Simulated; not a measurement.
# What each rung costs, and what it gives

Saddle point of CH3BF3, doublet (CH₃BF₃ ([BH3][C]([F])([F])[F]) → CHF₃ ([F][CH]([F])[F]) + BH₂; bonds formed: H1–C3; bonds broken: H1–B2, B2–C3), PBE0-D4/def2-TZVP structure:

H1  (-0.006, -0.258, 0.786)
B2  (1.166, -0.609, 0.277)
C3  (-0.767, 0.369, -0.064)
F4  (-1.929, -0.157, 0.292)
F5  (-0.647, 0.288, -1.376)
F6  (-0.715, 1.631, 0.312)
H7  (1.855, 0.345, 0.126)
H8  (1.044, -1.608, -0.352)
(Å)

Barriers are electronic and count from the start structure reached by relaxing down the imaginary mode. Spin–orbit coupling is left out.

Program: an electronic-structure code. Basis: as named in each row. Cores are frozen in the correlated methods; orbitals are unrestricted. B3LYP uses VWN-RPA correlation. Extrapolation: Hartree–Fock as exp(−7.88 √X), correlation as X^−2.97.

Times are rough, for one single point on 8 threads of a shared host (Arm Neoverse V1).

The estimate by CCSD(T) at an estimated basis limit (MP2 extrapolated from triple and quadruple zeta, plus CCSD(T) − MP2 in triple zeta) is 15.19 kcal/mol.

```
      method       basis  time (s)  barrier (kcal/mol)  method less estimate
          HF      STO-3G   under 1               37.00                 21.82
      PBE-D4      STO-3G   under 1               44.95                 29.77
       SPW92    def2-SVP   under 1               19.93                  4.74
    B3LYP-D4       6-31G   under 1               19.54                  4.35
      PBE-D4    def2-SVP   under 1               17.80                  2.61
     PBE0-D4    def2-SVP   under 1               17.61                  2.42
       SPW92  def2-TZVPP   under 1               18.78                  3.59
      PBE-D4  def2-TZVPP         1               16.77                  1.59
     BLYP-D4  def2-TZVPP         1               16.61                  1.43
     PBE0-D4  def2-TZVPP         2               16.61                  1.42
    B3LYP-D4  def2-TZVPP         2               16.60                  1.42
    BHLYP-D4  def2-TZVPP         2               16.65                  1.47
CAM-B3LYP-D4  def2-TZVPP         2               17.34                  2.15
    PBE-QIDH  def2-TZVPP         3               16.13                  0.95
  RPA on PBE  def2-TZVPP         3               16.23                  1.05
     wB97M-V    def2-SVP         3               18.46                  3.27
      B2PLYP  def2-TZVPP         3               16.11                  0.92
   r2SCAN-D4  def2-TZVPP         3               16.06                  0.87
  r2SCAN0-D4  def2-TZVPP         4               16.26                  1.07
     wB97X-V  def2-TZVPP         5               18.13                  2.94
      B97M-V  def2-TZVPP         6               16.42                  1.24
     wB97M-V  def2-TZVPP         6               17.35                  2.16
     CCSD(T)    def2-SVP         6               15.62                  0.43
         MP2  def2-QZVPP        11               14.77                 -0.42
     CCSD(T)  def2-TZVPP       190               15.09                 -0.10
```

All methods are single points on the PBE0-D4 structures.

T1 diagnostic: at most 0.016. ⟨S²⟩ of the unrestricted Hartree–Fock references: 0.75 to 0.77 (a pure state has 0.75).

Labels in which every atom is bracketed show which atoms are joined, not bond orders.
